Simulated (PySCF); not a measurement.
The aim was a calculation of F6S, charge -1, doublet, at a GFN2-xTB geometry (a state made from the parent by changing its charge; the spin is typed, not shown lowest) (in this run its highest filled SCF level lies above zero, so its values depend strongly on the basis, on diffuse functions most of all) with PySCF with MP2/STO-3G.

Here is a job for PySCF.
```python
from pyscf import gto, scf, mp

mol = gto.Mole()
mol.atom = '''
    F     0.674697   -0.514132   -1.554824
    S    -0.000000   -0.000000   -0.000000
    F     1.445775   -0.602774    0.826695
    F    -0.769120   -1.584095    0.190061
    F    -1.445775    0.602774   -0.826695
    F     0.769120    1.584095   -0.190061
    F    -0.674697    0.514132    1.554824
'''
mol.basis = 'sto-3g'
mol.charge = -1
mol.spin = 1
mol.verbose = 4
mol.unit = 'Bohr'
mol.build()

mf = scf.UHF(mol)
mf.kernel()

pt = mp.MP2(mf)
pt.kernel()
print('E(MP2) = %.10f' % pt.e_tot)
mf.analyze()
```

Output, abridged:

```
PySCF version 2.14.0

[INPUT] verbose = 4
[INPUT] num. atoms = 7
[INPUT] num. electrons = 71
[INPUT] charge = -1
[INPUT] spin (= nelec alpha-beta = 2S) = 1
[INPUT] symmetry False subgroup None
[INPUT] Mole.unit = Bohr
[INPUT] Symbol           X                Y                Z      unit          X                Y                Z       unit  Magmom
[...]
nuclear repulsion = 944.467443848682
number of shells = 23
number of NR pGTOs = 117
number of NR cGTOs = 39
basis = sto-3g
ecp = {}

******** <class 'pyscf.scf.uhf.UHF'> ********
method = UHF
initial guess = minao
damping factor = 0
level_shift factor = 0
DIIS = <class 'pyscf.scf.diis.CDIIS'>
diis_start_cycle = 1
diis_space = 8
diis_damp = 0
SCF conv_tol = 1e-09
SCF conv_tol_grad = None
SCF max_cycles = 50
direct_scf = True
direct_scf_tol = 1e-13
number electrons alpha = 36  beta = 35
Set gradient conv threshold to 3.16228e-05
init E= -1006.16530315727

cycle= 1 E= -967.837968739443  delta_E= 38.3  |g|= 0.251  |ddm|= 38.4
cycle= 2 E= -967.849234496902  delta_E= -0.0113  |g|= 0.018  |ddm|= 0.452
cycle= 3 E= -967.84934582655  delta_E= -0.000111  |g|= 0.00162  |ddm|= 0.0616
cycle= 4 E= -967.849346780987  delta_E= -9.54e-07  |g|= 6.4e-05  |ddm|= 0.00652
cycle= 5 E= -967.849346782345  delta_E= -1.36e-09  |g|= 2.97e-06  |ddm|= 0.000183
cycle= 6 E= -967.849346782353  delta_E= -7.73e-12  |g|= 1.96e-07  |ddm|= 8.49e-06
Extra cycle  E= -967.849346782343  delta_E= 1e-11  |g|= 3.56e-08  |ddm|= 6.05e-07
converged SCF energy = -967.849346782343  <S^2> = 0.75029761  2S+1 = 2.0002976

******** <class 'pyscf.mp.ump2.UMP2'> ********
nocc = (np.int64(36), np.int64(35)), nmo = (39, 39)
E(UMP2) = -967.871288220074  E_corr = -0.0219414377311867
E(SCS-UMP2) = -967.871282467288  E_corr = -0.0219356849449219
E_corr(same-spin) = -0.00507004653750241
E_corr(oppo-spin) = -0.0168713911936843
E(MP2) = -967.8712882201
**** SCF Summaries ****
Total Energy =                        -967.849346782343218
Nuclear Repulsion Energy =             944.467443848682024
One-electron Energy =                -3238.830369897507353
Two-electron Energy =                 1326.513579266482111
Two-electron Coulomb Energy =         1419.087187366622402
DFT Exchange-Correlation Energy =      -92.573608100140291
**** MO energy ****
                             alpha | beta                alpha | beta
[...]
To work with the spin densities directly, `use mulliken_meta_spin()` only printing them here.

 ** Mulliken spin pop alpha/beta on meta-lowdin orthogonal AOs **
 ** Mulliken Spin Density (per AO)  **
spin_pop of  0 F 1s        0.00003
spin_pop of  0 F 2s        0.04846
spin_pop of  0 F 2px      -0.00083
spin_pop of  0 F 2py      -0.00095
spin_pop of  0 F 2pz       0.00044
spin_pop of  1 S 1s        0.00000
spin_pop of  1 S 2s        0.00002
spin_pop of  1 S 3s        0.72242
spin_pop of  1 S 2px      -0.00000
spin_pop of  1 S 2py      -0.00000
spin_pop of  1 S 2pz      -0.00000
spin_pop of  1 S 3px      -0.00179
spin_pop of  1 S 3py      -0.00179
spin_pop of  1 S 3pz      -0.00179
spin_pop of  2 F 1s        0.00003
spin_pop of  2 F 2s        0.04846
spin_pop of  2 F 2px       0.00023
spin_pop of  2 F 2py      -0.00089
spin_pop of  2 F 2pz      -0.00068
spin_pop of  3 F 1s        0.00003
spin_pop of  3 F 2s        0.04846
spin_pop of  3 F 2px      -0.00074
spin_pop of  3 F 2py       0.00050
spin_pop of  3 F 2pz      -0.00110
spin_pop of  4 F 1s        0.00003
spin_pop of  4 F 2s        0.04846
spin_pop of  4 F 2px       0.00023
spin_pop of  4 F 2py      -0.00089
spin_pop of  4 F 2pz      -0.00068
spin_pop of  5 F 1s        0.00003
spin_pop of  5 F 2s        0.04846
spin_pop of  5 F 2px      -0.00074
spin_pop of  5 F 2py       0.00050
spin_pop of  5 F 2pz      -0.00110
spin_pop of  6 F 1s        0.00003
spin_pop of  6 F 2s        0.04846
spin_pop of  6 F 2px      -0.00083
spin_pop of  6 F 2py      -0.00095
spin_pop of  6 F 2pz       0.00044
 ** Mulliken Spin Density (per atom)  **
spin density of  0 F =      0.04716
spin density of  1 S =      0.71705
spin density of  2 F =      0.04716
spin density of  3 F =      0.04716
spin density of  4 F =      0.04716
spin density of  5 F =      0.04716
spin density of  6 F =      0.04716
 ** Mulliken pop alpha/beta on meta-lowdin orthogonal AOs **
 ** Mulliken pop       alpha | beta **
[...]
In total            36.00000 | 35.00000
 ** Mulliken atomic charges   ( Nelec_alpha | Nelec_beta ) **
charge of  0F =     -0.59463  (     4.82090      4.77374 )
charge of  1S =      2.56781  (     7.07462      6.35757 )
charge of  2F =     -0.59463  (     4.82090      4.77374 )
charge of  3F =     -0.59463  (     4.82090      4.77374 )
charge of  4F =     -0.59463  (     4.82090      4.77374 )
charge of  5F =     -0.59463  (     4.82090      4.77374 )
charge of  6F =     -0.59463  (     4.82090      4.77374 )

WARN: System has nonzero charge -1; the dipole moment is origin-dependent.
Location of origin: [0. 0. 0.]

Dipole moment(X, Y, Z, Debye):  0.00000, -0.00000, -0.00000
```

Task: Why isn't this the intended calculation, and what should change?

Result: unit='Bohr' was typed over coordinates in ångström. The run ends without an error, but with the wrong result: -967.87129 Eh against -980.90595 Eh for the correct input (13.03 Eh). Signs: nuclear repulsion 944.47 Eh in place of 499.79 Eh; <S^2> 0.75 in place of 0.83; MP2 correlation energy -0.0219 Eh in place of -0.1653 Eh. Mend: drop the unit.
```diff
 mol.spin = 1
-mol.unit = 'Bohr'
 mol.build()
```
